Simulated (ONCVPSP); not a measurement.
What the settings do to the ONCV potential of erbium

Base potential:

- Element: Er
- Generator: ONCVPSP 4.0.1
- Type: optimised norm-conserving Vanderbilt (ONCV)
- Functional: PBE
- Relativity: scalar-relativistic
- Frozen core: [Kr] 4d10
- Valence charge: 22
- Reference configuration: 4f11.5 5s2 5p6 5d0.5 6s2
- Partial waves: 5s+6s: rc 2.10 bohr, ncon 4, nbas 9, qcut 5.8 1/bohr, 2 projectors; 5p: rc 1.50 bohr, ncon 4, nbas 9, qcut 6.5 1/bohr, 2 projectors, debl 2.7 Ha; 5d: rc 2.15 bohr, ncon 4, nbas 9, qcut 4.1 1/bohr, 2 projectors, debl 2.4 Ha; 4f: rc 1.20 bohr, ncon 4, nbas 9, qcut 13.6 1/bohr, 2 projectors, debl 0.4 Ha
- Local potential: polynomial inside 1.20 bohr (lpopt 5, dvloc0 0 Ha)
- Core correction: Teter function, fcfact 4, rcfact 1.55

All-electron outer shells of the reference configuration (PBE, scalar-relativistic, ld1.x):

```tsv
shell	level (eV)	outermost node (bohr)	outermost maximum (bohr)
4d	-168.91	0.25	0.51
5s	-54.00	0.60	1.11
5p	-28.14	0.65	1.28
4f	-6.25	–	0.51
6s	-4.18	1.50	3.30
5d	-1.53	0.73	1.97
```

Cutoffs, loose and tight: the cutoffs (Ha) at which the residual kinetic energy of the hardest occupied pseudo-wave falls to 1 and 0.1 mHa per electron. They do not see the model core or the augmentation charge, which bear on the density cutoff. Test errors are all-electron minus pseudo excitation energies from the reference, over the configurations 4f12 5s2 5p6 5d0 6s2; 4f12 5s2 5p6 5d0 6s1; 4f12 5s2 5p6 5d0 6s0; 4f12 5s2 5p6 5d1 6s0. A dash means not determined; rows that change the core or the reference have their own tests.

```tsv
change	outcome	cutoff, loose	cutoff, tight	bound ghosts	GHOST(+) flags above zero	largest test error (meV)
base	generated	84 Ha	93 Ha	none	s, p, d	tests left out (the all-electron energies of this program are off by 10 to 40 meV for near-neutral 4f atoms)
p: nbas 8	generated	84 Ha	93 Ha	none	s, d	tests left out (the all-electron energies of this program are off by 10 to 40 meV for near-neutral 4f atoms)
p: qcut 6.8	generated	84 Ha	93 Ha	none	s, d	tests left out (the all-electron energies of this program are off by 10 to 40 meV for near-neutral 4f atoms)
core correction Teter function fitted to the true core (icmod 2), fcfact 0.6	generated	84 Ha	93 Ha	none	s, p, d	tests left out (the all-electron energies of this program are off by 10 to 40 meV for near-neutral 4f atoms)
p: debl 1.35	generated	84 Ha	93 Ha	none	s, p, d	tests left out (the all-electron energies of this program are off by 10 to 40 meV for near-neutral 4f atoms)
s: rc 2.3	generated	84 Ha	93 Ha	none	s, p, d	tests left out (the all-electron energies of this program are off by 10 to 40 meV for near-neutral 4f atoms)
functional PBEsol	generated	84 Ha	93 Ha	none	s, p, d	tests left out (the all-electron energies of this program are off by 10 to 40 meV for near-neutral 4f atoms)
```

What comes out with this change to the base: f: nproj 0; local potential the f channel?

outcome: failed: oncvpsp: lschvkbb ERROR 2 1 100. Cause: the bound-state solver with the separable projectors failed.

What comes out with this change to the base: f: ncon 3, nbas 8?

outcome: generated; cutoff, loose: 81 Ha; cutoff, tight: 89 Ha; bound ghosts: none; GHOST(+) flags above zero: s, p, d; largest test error (meV): tests left out (the all-electron energies of this program are off by 10 to 40 meV for near-neutral 4f atoms).

What comes out with this change to the base: f: rc 1.42?

outcome: generated; cutoff, loose: 73 Ha; cutoff, tight: 81 Ha; bound ghosts: none; GHOST(+) flags above zero: s, p, d; largest test error (meV): tests left out (the all-electron energies of this program are off by 10 to 40 meV for near-neutral 4f atoms).

Timing: 10 timed runs behind this (1 unconverged or failed) lasted 1.3 to 5.3 s of wall time each (median 5 s), on one thread (processor not recorded).
